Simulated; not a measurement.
Reactions of `CSC[SiH2]O`.

Program: an electronic-structure code. Geometries: PBE0-D4/def2-TZVP. ΔE: electronic, gas phase. CBS: MP2 limit from def2 TZ/QZ plus the TZ coupled-cluster correction, frozen cores. This one scheme is used for every species. Functionals use def2-TZVPP. B3LYP here is the variant with VWN-RPA as its local correlation; programs differ in this. Triplets are unrestricted, without spin–orbit coupling. For Ge outer-core shells are correlated without core-valence functions, which leaves a few kJ/mol of doubt a bond. Scalar relativity is left out up to krypton. One conformer a species, not always the lowest.

```json
{"reaction": "`CSC[SiH2]O` + CH₃NH₂ → `CNCSC` + `O[SiH3]`", "CCSD(T)/CBS(def2) (kJ/mol)": "?"}
{"reaction": "`CSC[SiH2]O` → `CSCO` + `[SiH2]`", "CCSD(T)/CBS(def2) (kJ/mol)": "?"}
{"reaction": "`CSC[SiH2]O` → `C[SiH](O)CS`", "CCSD(T)/CBS(def2) (kJ/mol)": "?"}
{"reaction": "`CSC[SiH2]O` + H₂ → `O[SiH3]` + `CSC`", "CCSD(T)/CBS(def2) (kJ/mol)": "-12"}
{"reaction": "`CSC[SiH2]O` + `CCCCCC` → `CCC[SiH2]O` + `CCCCSC`", "CCSD(T)/CBS(def2) (kJ/mol)": "5"}
{"reaction": "`CSC[SiH2]O` + `O[SiH](F)F` → `O[SiH2]O[SiH](F)F` + `CSC`", "CCSD(T)/CBS(def2) (kJ/mol)": "-124"}
{"reaction": "`CSC[SiH2]O` + `CC(O)=S` → `CC(=S)O[SiH2]O` + `CSC`", "CCSD(T)/CBS(def2) (kJ/mol)": "-72"}
{"reaction": "`CSC[SiH2]O` → `[CH2]` (triplet) + `CS[SiH2]O`", "CCSD(T)/CBS(def2) (kJ/mol)": "368"}
{"reaction": "`CSC[SiH2]O` + `[F][GeH3]` → `O[SiH2][GeH2][F]` + `CSC`", "CCSD(T)/CBS(def2) (kJ/mol)": "-3"}
{"reaction": "`CSC[SiH2]O` + `[SiH3]Cl` → `O[SiH2][SiH2]Cl` + `CSC`", "CCSD(T)/CBS(def2) (kJ/mol)": "13"}
```

(1) Fill in the missing values. (Best estimate.)

Largest T1 diagnostic: 0.017, for `CC(O)=S`.

Results:

(1) Computed: `CSC[SiH2]O` + CH₃NH₂ → `CNCSC` + `O[SiH3]`: +64.3 kJ/mol; `CSC[SiH2]O` → `CSCO` + `[SiH2]`: +404.6 kJ/mol; `CSC[SiH2]O` → `C[SiH](O)CS`: -53.1 kJ/mol.

Wall-clock times of runs on species here (2 to 20 atoms): PBE0-D4/def2-TZVPP single point (22 runs), 0.05 to 5.5 s each on 2 to 4 threads, plus one NVIDIA H100 GPU for 3 of the runs; PBE0-D4/def2-TZVP vibrational analysis (14 runs), 0.15 s to 3.4 min each on 2 to 4 threads. They ran on various AMD EPYC, Arm Neoverse and Intel Xeon processors (where recorded). Some hosts and some GPUs were shared, and the program was a development build.
